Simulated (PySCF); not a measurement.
Cu(IH)F, C3H4CuFN2 (singlet state).
Cartesian coordinates in Å at the PBE0-D3(BJ)/def2-SVP level; atoms count from 1:
```
atom  x, y, z in Å
Cu1    0.0267   -0.0409   -2.5475
C2     0.0158   -0.0205   -0.6850
N3    -0.8131    0.6549    0.1460
C4    -0.5289    0.4383    1.4766
C5     0.5271   -0.4162    1.4975
N6     0.8309   -0.6720    0.1780
H7    -1.5493    1.2545   -0.2026
H8    -1.0889    0.8952    2.2871
H9     1.0741   -0.8505    2.3289
H10    1.5748   -1.2781   -0.1419
F11    0.0289   -0.0503   -4.3062
```

Level of theory: PySCF 2.14.0, density-fitted response routines, TDDFT CAM-B3LYP/def2-SVPD, vertical, gas phase, core orbitals frozen in the response.

Each state is given a Gaussian of 0.3 eV full width at half maximum, with ε(max) = 2.175×10⁸ f / Δν̃ (Δν̃ the width in cm⁻¹). The width is an assumption, not a result. The curve ends short of the highest state used, and states not computed would add to its high-energy end.

| E (eV) | ε (L mol⁻¹ cm⁻¹) |
| --- | --- |
| 3.99 | 5 |
| 4.06 | 31 |
| 4.12 | 114 |
| 4.19 | 386 |
| 4.26 | 966 |
| 4.33 | 1790 |
| 4.40 | 2451 |
| 4.47 | 2487 |
| 4.53 | 2004 |
| 4.60 | 1318 |
| 4.67 | 1231 |
| 4.74 | 2458 |
| 4.81 | 5319 |
| 4.87 | 8471 |
| 4.94 | 11096 |
| 5.01 | 10814 |
| 5.08 | 7972 |
| 5.15 | 4851 |
| 5.22 | 3424 |
| 5.28 | 3883 |
| 5.35 | 5575 |
| 5.42 | 7016 |
| 5.49 | 7016 |
| 5.56 | 5638 |

(1) Where are the band maxima, and which computed states make them?

(2) Coming from long wavelengths, where does ε first pass 100 L mol⁻¹ cm⁻¹?

(3) On this curve, what absorbance would a 10⁻⁴ mol/L sample give at 266 nm over a 1 cm path?

Results:

(1) 279 nm (4.44 eV), ε about 2600, made up of S1 (100%); 250 nm (4.97 eV), ε about 11000, made up of S3 (99%); 227 nm (5.46 eV), ε about 7200, made up of S6 (84%) (ε in L mol⁻¹ cm⁻¹; maxima over ε = 5, shares over 10%). The states used: S1 4.44 eV (f 0.029); S2 4.87 eV (f 0.0000); S3 4.97 eV (f 0.126); S4 5.21 eV (f 0.0017); S5 5.23 eV (f 0.0026); S6 5.44 eV (f 0.068); S7 5.47 eV (f 0.0055); S8 5.56 eV (f 0.0000); S9 5.61 eV (f 0.0007); S10 5.63 eV (f 0.017); S11 6.11 eV (f 0.091); S12 6.12 eV (f 0.0006); S13 6.13 eV (f 0.0006); S14 6.13 eV (f 0.0001); S15 6.16 eV (f 0.011).

(2) At about 301 nm (4.11 eV), 0.32 eV below S1.

(3) 266 nm is 4.661 eV, where ε is about 1200 L mol⁻¹ cm⁻¹, so A = ε c l ≈ 0.12 (Beer–Lambert, with the gas-phase spectrum and the assumed width).

The vertical ionisation energy (ΔSCF) is 8.50 eV, 2.34 eV above S15.

The run took 5.0 min wall (with the writing of density and orbital grids) on an Intel Xeon at 2.50 GHz with one thread, no GPU, shared host with 64 logical CPUs at a one-minute load of 59, and the process peaked at 1.1 GiB of memory.
